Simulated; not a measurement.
Isomers of CH9NSi3, relaxed with PBE0-D4/def2-TZVP; electronic energies, one conformer each and not always the lowest. Functionals use def2-TZVPP; CBS adds triple-zeta CCSD(T) − MP2 to the MP2 limit of def2-TZVPP and def2-QZVPP.

(1) Order them by energy at frozen-core CCSD(T)/CBS, lowest first. (Estimate.)
A. `[SiH3]C1[SiH2]N[SiH2]1`
B. `N[Si@@H]1[SiH2][C@H]1[SiH3]`
C. `N[Si@@H]1C[Si@H]1[SiH3]`
D. `[SiH3]/N=C\[SiH2][SiH3]`
E. `N[SiH]1C[SiH2][SiH2]1`
F. `[SiH3][SiH]1NC[SiH2]1`

(2) How do PBE0-D4, B3LYP, B3LYP-D4, B2PLYP place them (kJ/mol, against `[SiH3]C1[SiH2]N[SiH2]1`)? (Estimate.)

Answers

(1) A (0.0 kJ/mol), E (77.1 kJ/mol), B (157.0 kJ/mol), C (171.5 kJ/mol), F (192.6 kJ/mol), D (243.9 kJ/mol).

(2) Computed: 
| isomer | PBE0-D4 | B3LYP | B3LYP-D4 | B2PLYP |
| --- | --- | --- | --- | --- |
| `[SiH3]/N=C\[SiH2][SiH3]` | 239.3 | 208.2 | 215.0 | 227.3 |
| `N[SiH]1C[SiH2][SiH2]1` | 53.4 | 67.8 | 71.7 | 76.9 |
| `[SiH3][SiH]1NC[SiH2]1` | 167.2 | 171.0 | 177.4 | 186.2 |
| `N[Si@@H]1[SiH2][C@H]1[SiH3]` | 143.8 | 146.8 | 151.5 | 154.4 |
| `N[Si@@H]1C[Si@H]1[SiH3]` | 147.8 | 151.9 | 161.2 | 165.7 |

B3LYP here is the variant with VWN-RPA as its local correlation; programs differ in this.

Wall-clock times of runs on species here (14 atoms): PBE0-D4/def2-TZVPP single point (6 runs), 2.8 to 6 s each; CCSD(T)/def2-TZVPP single point (6 runs), 3.1 to 16 min each. They ran on 4 threads of various Arm Neoverse and Intel Xeon processors. The hosts were shared, so the times are rough. The program was a development build.
